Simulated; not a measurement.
Gas-phase electronic energies from the program, PBE0-D4/def2-TZVP geometries. CBS: MP2 limit from def2 TZ/QZ plus the TZ coupled-cluster correction, frozen cores. This one scheme is used for every species. Double bonds are as drawn, so ΔE can hold a change between cis and trans. Each species was taken in one conformer, which may not be the lowest.

`C/C=C\BCl` + NH₃ → `C/C=C\BN` + HCl  (ligand exchange at a B–Cl bond)

`C/C=C\BCl`:

```xyz
11

C    -0.816    1.247    0.359
C    -0.902   -0.092   -0.276
C     0.085   -0.993   -0.432
B     1.526   -0.799    0.030
Cl    2.700   -2.073   -0.250
H    -1.120    2.020   -0.355
H     0.182    1.480    0.725
H    -1.522    1.311    1.194
H    -1.893   -0.349   -0.650
H    -0.180   -1.925   -0.927
H     1.941    0.172    0.582
```

NH₃:

```xyz
4

N     0.043    0.072   -0.269
H    -0.939   -0.074   -0.070
H     0.526   -0.785   -0.029
H     0.371    0.787    0.369
```

`C/C=C\BN`:

Z-matrix (Å, degrees):
```
C
C 1 1.489
H 1 1.095 2 110.4
H 1 1.089 2 112.4 3 -121.5
H 1 1.095 2 110.4 3 117.1
C 2 1.339 1 127.1 3 121.6
H 2 1.091 1 114.5 3 -58.4
B 6 1.548 2 126.7 1 -0.0
H 6 1.092 2 115.4 1 179.9
N 8 1.395 6 119.9 2 179.6
H 8 1.199 6 123.2 2 -0.4
H 10 1.005 8 123.2 6 -180.0
H 10 1.007 8 123.2 6 0.0
```

HCl:

Z-matrix (Å, degrees):
```
Cl
H 1 1.279
```

```csv
species,CCSD(T)/CBS(def2) energy (Eh)
`C/C=C\BCl`,-602.36404
NH₃,-56.50880
`C/C=C\BN`,-198.50349
HCl,-460.38127
```

Question: Work out ΔE.

Answer: ΔE = (-198.50349) + (-460.38127) − (-602.36404) − (-56.50880) = -0.01192 Eh = -31.3 kJ/mol.

Largest T1 diagnostic among the species: 0.012.

Wall-clock times of runs on species here (2 to 13 atoms): PBE0-D4/def2-TZVP vibrational analysis (3 runs), 1.5 s to 3.4 min each; PBE0-D4/def2-TZVP relaxation (4 runs), 0.65 to 23 s each. They ran on 2 to 4 threads of various AMD EPYC, Arm Neoverse and Intel Xeon processors (where recorded). Some hosts were shared, so the times are rough. The program was a development build.
